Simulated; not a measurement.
Reactions of BClGaH$_{3}$O (`O[B](Cl)[GaH2]`).

Gas-phase electronic energies from the program, PBE0-D4/def2-TZVP geometries. CBS: MP2 limit from def2 TZ/QZ plus the TZ coupled-cluster correction, frozen cores. This one scheme is used for every species. For Ga, Ge outer-core shells are correlated without core-valence functions, which leaves a few kJ/mol of doubt a bond. Scalar relativity is left out up to krypton. One conformer a species, not always the lowest.

Task: Order these by ΔE at CCSD(T)/CBS, lowest first. (An estimate is asked.)
A. `O[B](Cl)[GaH2]` + SiH₄ → `OB([SiH3])Cl` + `[GaH3]`
B. `O[B](Cl)[GaH2]` + `O=C(O)C[SiH3]` → `O=[C](O)[GaH2]` + `OB(Cl)C[SiH3]`
C. `O[B](Cl)[GaH2]` + `[SiH3]C[CH2][GeH3]` → `[GaH2][CH2][GeH3]` + `OB(Cl)C[SiH3]`
D. `O[B](Cl)[GaH2]` + `CB(N)O[SiH3]` → `C[B](N)[GaH2]` + `OB(Cl)O[SiH3]`

Result: C (-90.3 kJ/mol), B (-41.8 kJ/mol), D (+0.9 kJ/mol), A (+11.1 kJ/mol).

Largest T1 diagnostic: 0.017, for `O=[C](O)[GaH2]`.

Wall-clock times of runs on species here: PBE0-D4/def2-TZVP vibrational analysis (10 runs), 9 s to 5.3 min each. They ran on 2 to 4 threads of various AMD EPYC, Arm Neoverse and Intel Xeon processors (where recorded). Some shared hosts; development build.
